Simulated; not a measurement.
Polarisability of the californium ion Cf2+, [Rn] 5f10, at imaginary frequency. All-electron calculation, scalar-relativistic Kohn-Sham, LB94 model potential, spin-polarised, spherical densities, finite nucleus; open shells are filled with parallel spins first (spin-orbit coupling, left out, can overturn this in heavy ions); Fermi nuclear charge, rms radius 5.84 fm (estimated from 0.836 A^(1/3) + 0.57 fm). Program: a radial shooting solver on a logarithmic mesh with Libxc functionals. Response by self-consistent Sternheimer equations with the Hartree and adiabatic LDA kernel, the relativistic mass of each level held fixed and spin-orbit coupling left out.

w (hartree),alpha1(iw) (bohr^3)
0.00266,10.48
0.0143,10.48
0.0360,10.42
0.0697,10.26
0.118,9.907
0.186,9.308
0.280,8.506
0.413,7.585
0.605,6.547
0.892,5.320
1.35,3.909
2.12,2.492
3.59,1.312
6.94,0.5109
17.5,0.1153

Static values: alpha1 = 10.49 bohr^3 (1.554 angstrom^3; uncoupled 25.91). C6 = 76.17, triple-dipole C9 = 508.5 atomic units. One-pole (London) frequency 4 C6 / (3 alpha1^2) = 0.924 hartree, against 0.924 for minus the highest occupied eigenvalue.

Cost: the run behind this took 3.8 s on one thread (processor not recorded).
